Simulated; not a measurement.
Born–Oppenheimer molecular dynamics of C3H10AlF (15 atoms, charge 0, multiplicity 1). It starts at the highest image of a converged band. Of that band: Neighbouring images differ by up to 1.4 eV, so the band resolves the path poorly. A vibrational analysis at the climbing image gives one clearly imaginary mode, 719i cm⁻¹: a first-order saddle point.

Computed with an electronic-structure code, UKS BHLYP-D4/def2-SVP.

- ensemble: NVE (velocity Verlet)
- time step: 0.5 fs
- steps asked: 200
- starting velocities drawn for: 300 K
- seed: 3678

First frame:

```xyz
15
Properties=species:S:1:pos:R:3
Al 0.258 0.043 -0.125
F 1.196 -1.499 0.594
C 0.004 -0.226 -2.037
C 1.007 1.659 0.665
H 0.209 -1.493 0.955
C -1.219 -0.850 1.050
H 0.909 0.005 -2.609
H -0.787 0.428 -2.425
H -0.283 -1.255 -2.276
H 1.225 1.536 1.731
H 1.936 1.966 0.172
H 0.310 2.501 0.573
H -2.036 -0.962 0.329
H -1.484 -0.068 1.770
H -1.245 -1.785 1.632
```

(1) How far do the bonds stretch over the last three quarters of this one trajectory? (Pairs bonded in most of those frames.)

## Answers

(1) 
```tsv
bond	mean (Å)	spread (Å)	shortest	longest
Al1–F2	1.678	0.062	1.58	1.77
Al1–C3	1.952	0.024	1.91	1.99
Al1–C4	1.952	0.017	1.93	1.99
C3–H7	1.100	0.028	1.06	1.15
C3–H8	1.103	0.040	1.04	1.17
C3–H9	1.094	0.003	1.09	1.10
C4–H10	1.096	0.011	1.08	1.12
C4–H11	1.099	0.020	1.07	1.14
C4–H12	1.098	0.016	1.07	1.13
H5–C6	1.108	0.058	0.99	1.21
C6–H13	1.100	0.034	1.04	1.16
C6–H14	1.104	0.039	1.04	1.16
C6–H15	1.104	0.032	1.04	1.16
```

Mean temperature of the second half: 1141 K. The conserved energy stayed within 0.32 meV per atom of its start (net change 0.14 meV per atom), so the integration is sound. The kinetic energy rose, since the run started high on the potential surface and went downhill. It ends in pieces (C2H6AlF + CH4), so much of that is their flight and rotation, not heat. A run of 0.1 ps of so small a system gives no equilibrium averages. The orbitals stay closed-shell, which can raise the energy where a bond breaks towards radicals; this wasn't checked here.

Run time: 17 min on 4 threads of Arm Neoverse N1 (shared host), peak memory 0.41 GiB.
